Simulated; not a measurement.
Reactions of `C[SiH]([SiH3])I`.

Computed with an electronic-structure code on PBE0-D4/def2-TZVP structures; ΔE is electronic, products minus reactants. CCSD(T)/CBS is the MP2 limit (def2-TZVPP, def2-QZVPP) plus CCSD(T) − MP2 in def2-TZVPP, frozen cores. This one scheme is used for every species. Functionals use def2-TZVPP. No spin–orbit coupling; open shells (•) take unrestricted orbitals. def2 core potentials past Kr. For As, I, Se outer-core shells are correlated without core-valence functions, which leaves a few kJ/mol of doubt a bond. Scalar relativity is left out up to krypton. One conformer a species, not always the lowest.

```
                                                             reaction  PBE0-D4 (kJ/mol)  B2PLYP (kJ/mol)
             `C[SiH]([SiH3])I` + `C=CF` → `C/C=C\F` + `[SiH3][SiH2]I`                36               35
                               `C[SiH]([SiH3])I` → `[SiH3]C([SiH3])I`               153              138
                           `C[SiH]([SiH3])I` → `[SiH3]`• + `C[SiH]I`•               317              309
                       `C[SiH]([SiH3])I` + H₂ → `[SiH3][SiH2]I` + CH₄               -21              -28
                `C[SiH]([SiH3])I` + H₂Se → `C[SiH]([SiH3])[SeH]` + HI                27               28
                      `C[SiH]([SiH3])I` + `CF` → `C[SiH](I)CF` + SiH₄                24               13
           `C[SiH]([SiH3])I` + `[AsH3]` → `C[SiH]([SiH3])[AsH2]` + HI                55               60
`C[SiH]([SiH3])I` + `CC1B[SiH2]1` → `[SiH3]C1B[SiH2]1` + `C[SiH](C)I`               -63              -68
                       `C[SiH]([SiH3])I` + HCl → `C[SiH](Cl)I` + SiH₄               -88             -102
                     `C[SiH]([SiH3])I` + H₂O → `C[SiH](O)[SiH3]` + HI                19                3
```

**Question.** Give the CCSD(T)/CBS values in the same order. (Estimate.)

**Answer.** Computed: 39, 134, 334, -20, 30, 17, 61, -73, -96, 17 kJ/mol.

Largest T1 diagnostic: 0.015, for `[SiH3]`•.

Wall times of runs on species here (2 to 13 atoms): PBE0-D4/def2-TZVPP single point (24 runs), 0.05 to 6 s each on 2 to 4 threads; PBE0-D4/def2-TZVP vibrational analysis (18 runs), 0.15 s to 4 min each on 2 to 4 threads; PBE0-D4/def2-TZVP relaxation (24 runs), 0.15 to 72 s each on 2 to 4 threads, plus one NVIDIA H100 GPU for one of the runs; CCSD(T)/def2-TZVPP single point (24 runs), 0.1 s to 11 min each on 2 to 4 threads, plus one NVIDIA H100 GPU for one of the runs. They ran on various AMD EPYC and Arm Neoverse processors (where recorded). Some hosts and some GPUs were shared, so the times are rough. The program was a development build.
